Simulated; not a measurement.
Lr2+, configuration [Rn] 5f14 7s1.

All-electron calculation, scalar-relativistic Kohn-Sham, PBE, spin-unpolarised, spherical densities, finite nucleus; Fermi nuclear charge, rms radius 5.95 fm (estimated from 0.836 A^(1/3) + 0.57 fm). Program: a radial shooting solver on a logarithmic mesh with Libxc functionals.

Energy parts (eV):
part                       energy
total                 -1020190.08
kinetic                1268147.46
electron-nucleus      -2644127.21
Hartree                 371615.22
exchange-correlation    -15825.56

Orbitals (lengths in bohr, moments of r in powers of bohr; r(max) is where P^2 peaks):
| orbital | occ. | eigenvalue (eV) | <r^4> | <r> | <r^2> | r(max) |
|---|---|---|---|---|---|---|
| 1s | 2 | -153764.3 | 1.044e-07 | 0.01143 | 0.0001869 | 0.006493 |
| 2s | 2 | -30100.22 | 0.00001344 | 0.04790 | 0.002748 | 0.04015 |
| 2p | 6 | -23846.48 | 0.00001403 | 0.04633 | 0.002640 | 0.03566 |
| 3s | 2 | -7875.613 | 0.0004733 | 0.1241 | 0.01768 | 0.1147 |
| 3p | 6 | -6182.314 | 0.0006258 | 0.1312 | 0.02000 | 0.1206 |
| 3d | 10 | -4963.993 | 0.0004930 | 0.1201 | 0.01685 | 0.09921 |
| 4s | 2 | -2144.509 | 0.009060 | 0.2658 | 0.07974 | 0.2543 |
| 4p | 6 | -1594.179 | 0.01350 | 0.2917 | 0.09656 | 0.2777 |
| 4d | 10 | -1129.770 | 0.01650 | 0.3012 | 0.1042 | 0.2801 |
| 4f | 14 | -669.3085 | 0.01619 | 0.2897 | 0.09721 | 0.2385 |
| 5s | 2 | -513.9632 | 0.1430 | 0.5354 | 0.3204 | 0.5143 |
| 5p | 6 | -335.9019 | 0.2481 | 0.6104 | 0.4182 | 0.5788 |
| 5d | 10 | -174.5933 | 0.4691 | 0.7020 | 0.5595 | 0.6429 |
| 5f | 14 | -28.2662 | 2.901 | 0.9858 | 1.180 | 0.7624 |
| 6s | 2 | -87.1760 | 3.393 | 1.172 | 1.535 | 1.071 |
| 6p | 6 | -46.2014 | 9.539 | 1.494 | 2.515 | 1.314 |
| 7s | 1 | -18.2283 | 144.7 | 2.992 | 9.984 | 2.666 |

The highest occupied level is 7s at -18.228 eV. The density falls to 0.001 e/bohr^3 at r = 4.02 bohr. Summed over all electrons, <r^2> = 56.90 bohr^2, which gives a Langevin (diamagnetic) susceptibility term of -45.1 x 10^-6 cm^3/mol. The electron density at the nucleus is 1.782e+07 e/bohr^3 (large components only).

Cost: the run behind this took 1.2 s on one thread (processor not recorded).
